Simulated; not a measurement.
The numbers below are computed, except where a source is named.
Trend from Ac+ to Lr+: ionisation energy by Delta-SCF between NIST ground configurations, and size. Code: a radial shooting solver on a logarithmic mesh with Libxc functionals. Model: scalar-relativistic Kohn-Sham, r2SCAN, spin-unpolarised, spherical densities, finite nucleus; meta-GGA in the generalised Kohn-Sham scheme; Fermi nuclear charge, rms radius of each element as measured or else 0.836 A^(1/3) + 0.57 fm.

species     configuration  IE (eV)  NIST (eV)       kind  r at 0.001 e/bohr^3 (bohr)
Ac+              [Rn] 7s2   11.818      11.75  semi-emp.                        5.19
Th+          [Rn] 6d1 7s2   11.920       12.1       exp.                        5.13
Pa+          [Rn] 5f2 7s2   12.717       11.9  semi-emp.                        5.07
U+           [Rn] 5f3 7s2   11.785       11.6       exp.                        5.02
Np+      [Rn] 5f4 6d1 7s1    9.580       11.5  semi-emp.                        4.77
Pu+          [Rn] 5f6 7s1   11.210       11.5  semi-emp.                        4.61
Am+          [Rn] 5f7 7s1   11.358       11.7  semi-emp.                        4.56
Cm+          [Rn] 5f7 7s2    9.292       12.4  semi-emp.                        4.84
Bk+          [Rn] 5f9 7s1   11.646       11.9  semi-emp.                        4.48
Cf+         [Rn] 5f10 7s1   11.788       12.0  semi-emp.                        4.44
Es+         [Rn] 5f11 7s1   11.930       12.2  semi-emp.                        4.41
Fm+         [Rn] 5f12 7s1   12.073       12.4  semi-emp.                        4.38
Md+         [Rn] 5f13 7s1   12.218       12.4  semi-emp.                        4.35
No+         [Rn] 5f14 7s1   12.365      12.93     theory                        4.32
Lr+         [Rn] 5f14 7s2   14.711      14.54     theory                        4.59

Reference values: NIST Atomic Spectra Database (exp. = measured, semi-emp. = semi-empirical, theory = theoretical value adopted there). Spin polarisation and multiplet splitting are left out, so open shells lie too high by an amount that depends on their filling. Spin-orbit splitting is averaged out at the scalar-relativistic level.

Beside tabulated values, note that spin-unpolarised runs miss the spin-polarisation part of the exchange energy of open shells, and scalar-relativistic runs lack spin-orbit coupling.

Run times: 30 timed runs behind this took 0.13 to 0.18 s of wall time each (median 0.16 s), on one thread (processor not recorded).
